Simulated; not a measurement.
## Relative stability

The two ends of one reaction step of CH₄FInS, closed shell (PBE0-D4/def2-TZVP).

A:

```xyz
8
angstrom
In -0.4934 -0.6295 -0.2616
F 1.6326 -1.3555 1.0957
S -0.6058 -2.8427 -0.1835
H 1.1247 -2.1355 0.8350
C -0.4269 1.4720 -0.3612
H -0.5744 1.8792 0.6388
H -1.2076 1.8380 -1.0269
H 0.5507 1.7741 -0.7362
```

B:

```
atom    x (Å)    y (Å)    z (Å)
 In1   0.2087  -0.4784   0.1583
  F2   1.8706  -0.6381   1.1910
  S3  -0.6090  -2.6719  -0.1947
  H4   0.4295  -3.1953   0.4807
  C5  -0.4039   1.4916  -0.3505
  H6  -0.6790   2.0178   0.5637
  H7  -1.2527   1.4679  -1.0314
  H8   0.4356   2.0065  -0.8171
```

Program: an electronic-structure code. Basis: def2-TZVPP. Cores are frozen in the correlated methods. Filled d shells of the heavier atoms are correlated. Core potentials replace the inner electrons of the atoms past krypton. The def2 sets are not built for correlating such inner shells, so the correlated values are less sure here. B3LYP uses VWN-RPA correlation.

Q: Which structure is lower at CCSD(T), and by how much? (An estimate is asked for; the value comes from the calculation.)

A: By the calculation: B, by 18.52 kcal/mol (electronic energy, against the other). By their contacts, A is a complex of CH₃InS ([CH3][In][S]) + HF and B is CH₄FInS ([CH3][In]([F])[SH]).

All methods give the same order:

```
      method  E(B) − E(A) (kcal/mol)
       SPW92                  -12.70
      PBE-D4                  -14.76
     BLYP-D4                  -15.77
   r2SCAN-D4                  -17.91
      B97M-V                  -19.41
     PBE0-D4                  -16.98
    B3LYP-D4                  -17.57
  r2SCAN0-D4                  -18.69
    BHLYP-D4                  -20.62
CAM-B3LYP-D4                  -20.36
     wB97X-V                  -21.99
     wB97M-V                  -19.81
      B2PLYP                  -18.12
    PBE-QIDH                  -18.52
  RPA on PBE                  -18.87
          HF                  -26.13
         MP2                  -16.68
        CCSD                  -20.17
     CCSD(T)                  -18.52
```

The T1 diagnostic stays at or below 0.016.

Labels in which every atom is bracketed show which atoms are joined, not bond orders.

For scale, one of the runs: CCSD(T)/def2-TZVPP, 210 basis functions, launched by `dft run in.yaml --threads 4 --pin off --events-out ev --progress --plain --max-ram 9574MiB`. Hardware: 4 CPU threads of an Arm Neoverse V2, shared host. Wall time 86 s; peak host memory 3.2 GiB.
